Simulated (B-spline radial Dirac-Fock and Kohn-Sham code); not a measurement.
**X-ray form factors of fermium in several charge states**

The computed values come from a radial B-spline solver: configuration-average Dirac-Fock orbitals.

Configurations: Fm¹⁸⁺ [Xe] 4f14 5d10 5f2 6s2; Fm²¹⁺ [Xe] 4f14 5d10 6s1; Fm²²⁺ [Xe] 4f14 5d10. The first column is f₀ of Fm¹⁸⁺, the others are differences from it.

| s (Å⁻¹) | Fm¹⁸⁺ | Δ Fm²¹⁺ | Δ Fm²²⁺ |
| --- | --- | --- | --- |
| 0 | 82.000 | -3.000 | -4.000 |
| 0.05 | 81.696 | -2.944 | -3.922 |
| 0.1 | 80.799 | -2.780 | -3.694 |
| 0.15 | 79.352 | -2.524 | -3.337 |
| 0.2 | 77.424 | -2.198 | -2.885 |
| 0.25 | 75.099 | -1.829 | -2.374 |
| 0.3 | 72.474 | -1.445 | -1.846 |
| 0.35 | 69.646 | -1.073 | -1.338 |
| 0.4 | 66.707 | -0.733 | -0.879 |
| 0.45 | 63.739 | -0.442 | -0.491 |
| 0.5 | 60.811 | -0.207 | -0.186 |
| 0.6 | 55.270 | +0.089 | +0.176 |
| 0.7 | 50.334 | +0.190 | +0.268 |
| 0.8 | 46.061 | +0.169 | +0.202 |
| 0.9 | 42.399 | +0.098 | +0.084 |
| 1 | 39.245 | +0.024 | -0.018 |
| 1.1 | 36.489 | -0.030 | -0.078 |
| 1.2 | 34.036 | -0.058 | -0.096 |
| 1.4 | 29.772 | -0.061 | -0.062 |
| 1.6 | 26.118 | -0.038 | -0.018 |
